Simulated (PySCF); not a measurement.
Input for PySCF:
```python
from pyscf import gto, scf, dft, solvent

mol = gto.Mole()
mol.atom = '''
    C     2.30728152    0.03140302   -0.99052290
    N     1.04818643   -0.67865120   -0.92827098
    Si   -0.36246752   -0.06730540   -0.17685021
    O    -0.72754666    1.40471042   -0.75953880
    O    -1.46012198   -1.21901881   -0.51051056
    Cl   -0.26968149    0.28084987    1.80865801
    H     2.93544962   -0.15469227   -0.11355411
    H     2.10746777    1.09914336   -1.04466438
    H     2.85650575   -0.26991408   -1.88420376
    H     1.17617545   -1.67801129   -0.92226030
    H    -0.82997548    1.52899676   -1.69953007
    H    -2.26613753   -1.28108726   -0.00564148
'''
mol.basis = '6-31g'
mol.verbose = 4
mol.build()

mf = dft.RKS(mol)
mf.xc = 'm062x'
mf = mf.PCM()
mf.with_solvent.method = 'C-PCM'
mf.with_solvent.eps = 46.826
mf.kernel()
```

Question: Give the Mulliken (on the basis functions themselves) charges in atom order at the level M062X/6-31G, C-PCM(dimethylsulfoxide) in PySCF.

Answer: C1 -0.28, N2 -0.89, Si3 1.27, O4 -0.83, O5 -0.82, Cl6 -0.30, H7 0.17, H8 0.18, H9 0.18, H10 0.38, H11 0.47, H12 0.47

Question: Estimate the HOMO-LUMO gap that M062X/6-31G, C-PCM(dimethylsulfoxide) returns for this input.

Answer: 10.21 eV

Question: Predict the dipole moment from M062X/6-31G, C-PCM(dimethylsulfoxide).

Answer: 2.64 D

Question: What is the computed HOMO energy (M062X/6-31G, C-PCM(dimethylsulfoxide))?

Answer: -8.36 eV

Question: What number of basis functions does M062X/6-31G, C-PCM(dimethylsulfoxide) give?

Answer: 74

Question: Roughly what does it cost on one core?

Answer: very roughly 40 core-seconds.
